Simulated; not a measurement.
The numbers below are computed, except where a source is named.
All-electron atom: Bh in [Rn] 5f14 6d5 7s2 (the NIST ground configuration).

Level of theory: scalar-relativistic Kohn-Sham, PBE, spin-polarised, spherical densities, finite nucleus; open shells are filled with parallel spins first (spin-orbit coupling, left out, can overturn this in heavy ions); Fermi nuclear charge, rms radius 5.97 fm (estimated from 0.836 A^(1/3) + 0.57 fm); hard spherical wall at 8 bohr (a radial shooting solver on a logarithmic mesh with Libxc functionals).

Energy parts (eV):
| part | energy |
|---|---|
| total | -1128726.21 |
| kinetic | 1439559.73 |
| electron-nucleus | -2959589.50 |
| Hartree | 408319.66 |
| exchange-correlation | -17016.10 |

Orbitals (lengths in bohr, moments of r in powers of bohr):
orbital,occ.,eigenvalue (eV),<1/r>
1s down,1,-169863.4,166.8
1s up,1,-169863.4,166.8
2s up,1,-33816.18,39.42
2s down,1,-33816.07,39.42
2p up,3,-26210.16,29.47
2p down,3,-26210.07,29.47
3s up,1,-8939.273,14.21
3s down,1,-8939.241,14.21
3p up,3,-6894.566,11.50
3p down,3,-6894.533,11.50
3d up,5,-5527.748,10.43
3d down,5,-5527.678,10.43
4s up,1,-2479.821,6.228
4s down,1,-2479.738,6.228
4p up,3,-1816.680,5.191
4p down,3,-1816.606,5.191
4d up,5,-1295.870,4.662
4d down,5,-1295.780,4.662
4f up,7,-793.8403,4.313
4f down,7,-793.7554,4.313
5s up,1,-607.3036,2.926
5s down,1,-607.0956,2.926
5p up,3,-389.9977,2.433
5p down,3,-389.8228,2.433
5d up,5,-205.0938,2.063
5d down,5,-204.9264,2.063
6s up,1,-97.3554,1.277
6s down,1,-96.3523,1.286
6p up,3,-44.1038,0.9729
6p down,3,-42.0955,0.9856
5f up,7,-35.8433,1.571
5f down,7,-35.3595,1.580
7s up,1,-7.8853,0.4477
7s down,1,-5.6939,0.4235
6d up,5,-5.1619,0.5956
6d down,0,-2.5350,0.5774
7p up,0,-0.8750,0.3045
7p down,0,0.2635,0.2845
7d up,0,4.8474,0.2599
7d down,0,5.5733,0.2697
6f up,0,6.8931,0.2181
6f down,0,7.5381,0.2097

The highest occupied level is 6d up at -5.162 eV. Spin moment in Bohr magnetons: 5.

Cost: the calculation behind this took 0.38 s on one thread (processor not recorded).
